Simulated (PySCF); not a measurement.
GeH4SSe. Atoms are numbered in the order given.

```xyz
7

Se    -0.4982     0.1575     0.9011
S     -1.7639     0.9334    -0.7855
H     -1.2331     2.1926    -0.8287
Ge     1.2934    -0.6284    -0.4696
H      2.3317    -1.2741     0.4888
H      0.7503    -1.6706    -1.4780
H      1.9226     0.5722    -1.2224
```

Coordinates come from a PBE-D3(BJ)/def2-SVP optimisation. This is a generated structure with no PubChem entry under its InChIKey; it may be hypothetical. One conformer was computed; it need not be the lowest.

These are PBE0/def2-TZVPD (PySCF) values and carry that method's errors.

ESP charges are fitted to the potential on shells at 1.4 to 2.0 van der Waals radii. Atomic charges (e):

```json
[
 {"atom": "Se1", "meta-Löwdin": "-0.09", "ESP fit": "-0.08"},
 {"atom": "S2", "meta-Löwdin": "-0.17", "ESP fit": "-0.17"},
 {"atom": "H3", "meta-Löwdin": "0.11", "ESP fit": "0.16"},
 {"atom": "Ge4", "meta-Löwdin": "0.29", "ESP fit": "0.09"},
 {"atom": "H5", "meta-Löwdin": "-0.05", "ESP fit": "0.02"},
 {"atom": "H6", "meta-Löwdin": "-0.04", "ESP fit": "0.00"},
 {"atom": "H7", "meta-Löwdin": "-0.05", "ESP fit": "-0.02"}
]
```
